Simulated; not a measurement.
Consider the substitution at a C–Cl bond: `[CH3][Al]([CH3])[CH2]Cl` + H–F → `[CH3][Al]([CH3])[CH2]F` + HCl.

Gas-phase electronic energies from the program, PBE0-D4/def2-TZVP geometries. CCSD(T)/CBS is the MP2 limit (def2-TZVPP, def2-QZVPP) plus CCSD(T) − MP2 in def2-TZVPP, frozen cores. This one scheme is used for every species. DFT in def2-TZVPP. Each species was taken in one conformer, which may not be the lowest. Close contacts that the SMILES don't draw, and that count in the energies: Cl···Al 2.50 Å in `[CH3][Al]([CH3])[CH2]Cl`.

`[CH3][Al]([CH3])[CH2]Cl`:

```xyz
13

C    -0.403    0.615    1.825
Al   -0.026    0.068   -0.010
C    -1.385   -0.218   -1.381
C     1.862   -0.107   -0.542
Cl    1.569   -1.855    0.002
H     0.451    0.450    2.488
H    -1.260    0.079    2.243
H    -0.647    1.683    1.870
H    -1.754    0.739   -1.767
H    -0.997   -0.783   -2.232
H    -2.253   -0.756   -0.989
H     2.168   -0.174   -1.584
H     2.677    0.259    0.077
```

H–F:

```xyz
2

F     0.196   -0.274   -0.313
H    -0.196    0.274    0.313
```

`[CH3][Al]([CH3])[CH2]F`:

```xyz
13

C     0.382    1.013    1.641
Al   -0.022    0.036    0.004
C    -1.175    0.767   -1.397
C     0.756   -1.770   -0.289
F     1.574   -2.169    0.779
H    -0.531    1.238    2.203
H     1.052    0.454    2.298
H     0.852    1.978    1.422
H    -1.379    0.059   -2.205
H    -2.137    1.093   -0.989
H    -0.719    1.655   -1.848
H     1.365   -1.815   -1.203
H    -0.018   -2.539   -0.415
```

HCl:

Z-matrix (Å, degrees):
```
Cl
H 1 1.279
```

```tsv
level	ΔE (eV)
r2SCAN	0.59
MP2/CBS(def2)	0.78
```

Task: What does CCSD(T)/CBS give? (Estimate.)

Result: the program gave: +0.67 eV. The listed levels differ from it by -0.08, 0.11 eV.

Largest T1 diagnostic among the species: 0.010.

From PBE to PBE0 (25 % exact exchange), in def2-TZVPP and without D4, ΔE moves by +0.03 eV. The D4 term adds +0.09 eV with B3LYP and +0.05 eV with PBE0; it sums over pairs of atoms, weighted by their polarisabilities, and B3LYP, whose exchange is more repulsive, gets the larger term.

B3LYP here is the variant with VWN-RPA as its local correlation; programs differ in this.

CCSD(T)/CBS has its own doubt, a few kJ/mol and more with outer-core shells, so smaller differences from it don't rank the levels.

Wall times of runs on species here (2 to 13 atoms): CCSD(T)/def2-QZVPP single point (2 runs), 0.75 to 0.95 s each on 2 threads; PBE0-D4/def2-TZVPP single point (4 runs), 0.15 to 3.3 s each on 2 to 4 threads; PBE0-D4/def2-TZVP vibrational analysis (3 runs), 1.2 s to 2.6 min each on 2 to 4 threads; PBE0-D4/def2-TZVP relaxation (4 runs), 0.65 to 39 s each on 2 to 4 threads; MP2/def2-QZVPP single point (2 runs), 21 to 23 s each on 4 threads; CCSD(T)/def2-TZVPP single point (4 runs), 0.25 s to 3 min each on 2 to 4 threads. The processor was Arm Neoverse V2 (where recorded). Some hosts were shared, and the program was a development build.
